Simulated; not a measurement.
Species: Ra V. Configuration: [Hg] 6p4. Method: Dirac Kohn-Sham, BLYP, spin-unpolarised, spherical densities, finite nucleus; open shells are shared between the two j in proportion to 2j + 1; Fermi nuclear charge, rms radius 5.7211 fm; computed with a radial shooting solver on a logarithmic mesh with Libxc functionals.

X-ray form factor f0, the Fourier transform of the density (f0(0) = 84):

| sin(theta)/lambda (1/angstrom) | f0 (electrons) |
|---|---|
| 0.05 | 83.177 |
| 0.1 | 80.880 |
| 0.15 | 77.540 |
| 0.2 | 73.666 |
| 0.25 | 69.681 |
| 0.3 | 65.841 |
| 0.4 | 58.941 |
| 0.5 | 53.025 |
| 0.6 | 47.903 |
| 0.8 | 39.646 |
| 1 | 33.404 |
| 1.25 | 27.315 |
| 1.5 | 22.576 |
| 2 | 16.642 |

Cost: the run behind this needed 0.22 s of wall time on one thread (processor not recorded).
